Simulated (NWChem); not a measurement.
```tsv
	SMILES	formula	geometry optimised at
A	C/C=N\[SiH3]	C2H7NSi	B3LYP/6-31G* (spherical d)
B	C1NC[SiH2]1	C2H7NSi	B3LYP/6-31G* (spherical d)
C	C[C@@H](N)[SiH3]	C2H9NSi	PBE0/def2-SVP
D	C[SiH2]CN	C2H9NSi	PBE0/def2-SVP
```

Q: Rank by dipole moment, lowest first, as NWChem gives it at PBE/def2-TZVP. Flexible species stand in one conformer each, which need not be the lowest.

A: C (0.21 D), B (1.09 D), D (1.75 D), A (2.11 D)
